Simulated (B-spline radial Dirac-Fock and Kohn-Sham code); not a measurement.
**Core and valence levels of No⁷⁺**

System: No⁷⁺ in the configuration [Rn] 5f9; nuclear rms radius 5.8989 fm (A = 259).

Level of theory: relaxed Dirac-Fock hole states (ΔSCF) with Breit and QED corrections and a finite nucleus; a B-spline atomic structure program. Correlation and solid-state effects are left out. Energies are counted from the vacuum level.

All terms are in eV, carry their sign (relaxation lowers the binding energy) and add up to the binding energy; ⟨r⟩ is the mean radius of the orbital in the initial state.

```
subshell  −ε (Koopmans)  relaxation    Gaunt  retardation  self-energy  vacuum polarisation  binding energy  ⟨r⟩ (bohr)
       K       150504.1     -113.65  -768.50        74.97      -527.33               155.25        149324.9       0.012
      L1        29582.4      -66.97   -99.34         8.09       -93.09                27.00         29358.1       0.048
      L2        28617.0      -73.75  -165.59        14.11       -13.64                 4.68         28382.8       0.038
      L3        22125.5      -65.12   -98.20        24.89        -8.67                -0.75         21977.7       0.050
      M1         7885.4      -37.71   -20.70         1.79       -21.85                 6.43          7813.3       0.125
      M2         7441.6      -39.64   -33.92         2.27        -3.81                 1.24          7367.7       0.117
      M3         5892.9      -34.91   -19.55         5.23        -2.41                -0.24          5841.1       0.138
      M4         5210.9      -39.07   -14.93         1.53         1.24                -0.27          5159.4       0.118
      M5         4920.1      -37.61   -10.58         1.67         0.54                -0.25          4873.9       0.124
      N1         2258.1      -17.53    -5.08         0.44        -6.04                 1.79          2231.6       0.270
      N2         2049.8      -17.85    -8.40         0.52        -0.94                 0.34          2023.5       0.267
      N3         1620.8      -15.39    -4.33         1.31        -0.57                -0.09          1601.7       0.305
      N4         1294.8      -15.92    -2.68         0.22         0.39                -0.09          1276.8       0.298
      N5         1219.2      -15.24    -1.59         0.27         0.21                -0.08          1202.8       0.309
      N6          789.9      -16.60    -0.16        -0.12         0.38                -0.07           773.3       0.291
      N7          768.9      -16.22     0.34        -0.11         0.30                -0.07           753.2       0.297
      O1          628.7       -6.63    -1.23         0.10        -1.63                 0.49           619.8       0.548
      O2          539.2       -6.38    -1.99         0.10        -0.21                 0.08           530.8       0.563
      O3          426.2       -5.08    -0.91         0.32        -0.11                -0.03           420.4       0.640
      O4          292.2       -4.45    -0.39         0.02         0.12                -0.03           287.5       0.694
      O5          274.9       -4.12    -0.15         0.04         0.08                -0.03           270.7       0.719
    O6,7          123.2       -2.64     0.19        -0.04         0.08                -0.02           120.7       0.906
      P1          178.5       -1.07    -0.27         0.02        -0.39                 0.12           176.9       1.146
      P2          145.7       -0.97    -0.40         0.01        -0.04                 0.02           144.3       1.225
      P3          121.2       -0.61    -0.16         0.06        -0.01                -0.01           120.5       1.405
```

For the deepest level, K (1s), the Breit terms make up -0.464 % of the binding energy, QED -0.249 % and orbital relaxation -0.076 %.

Spin-orbit splittings: 2p 6405.1 eV, 3p 1526.7 eV, 3d 285.5 eV, 4p 421.8 eV, 4d 74.02 eV, 4f 20.18 eV, 5p 110.4 eV, 5d 16.77 eV.

Going to the tabulated ground configuration of the next ion removes an electron from O6,7 (5f), computed at 120.7 eV. NIST lists 119 ± 2.1 eV as the ionisation energy of this species (theoretical), -1.74 eV from the computed value, within the stated uncertainty.
